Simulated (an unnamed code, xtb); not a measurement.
One start relaxed at several levels (xtb for GFN2-xTB, else the unnamed code in def2-TZVP; the unnamed code runs unrestricted): Ga(Me)Cl (intended: SMILES [CH3][Ga][Cl]), torsions set: Cl6-Ga1-C2-H3 = -60 deg.

```xyz
6

Ga     0.8721     1.2490     0.0058
C     -0.7228    -0.2535    -0.1273
H     -0.4014    -0.9961    -0.8557
H     -1.5974     0.2798    -0.4945
H     -0.9234    -0.7136     0.8363
Cl     2.7730     0.4344     0.6355
```
Charge 0, spin multiplicity 2.

Bonds are judged by distance (1.2 times the sum of covalent radii, 1.32 for bridging hydrogen, 1.5 where pieces are held stiffly; atoms across a flat four-ring of two O, N, S or halogen bridges, and doubly bridged s-block atoms, are not joined).

The multiplicity alone is fixed; the levels may sit in different spatial states.

| level | first stationary point | lowering from it (kcal/mol) | final structure | point group | Cl–Ga bonds (Å) | C–Ga bonds (Å) | C–H bonds (Å) | lowest mode (cm⁻¹) | rough cost (core-s, shared machine) |
|---|---|---|---|---|---|---|---|---|---|
| GFN2-xTB | minimum | 0.0 | same bonds | C1 (nearly Cs) | 2.163 | 2.193 | 1.086 to 1.089 | 43 | - |
| PBE | minimum | 0.0 | same bonds | Cs | 2.207 | 2.027 | 1.095 to 1.099 | 51 | 200 |
| B3LYP (VWN5) | minimum | 0.0 | same bonds | Cs | [?] | [?] | [?] | 56 | 300 |

Question: Estimate the withheld B3LYP (VWN5) entries.

Answer: 
- B3LYP (VWN5), Cl–Ga bonds (Å): 2.212
- B3LYP (VWN5), C–Ga bonds (Å): 2.035
- B3LYP (VWN5), C–H bonds (Å): 1.087 to 1.091

GFN2-xTB: This xTB method has no spin polarisation; the multiplicity only sets the occupations.
PBE, B3LYP (VWN5): At the end point <S²> = 0.75.
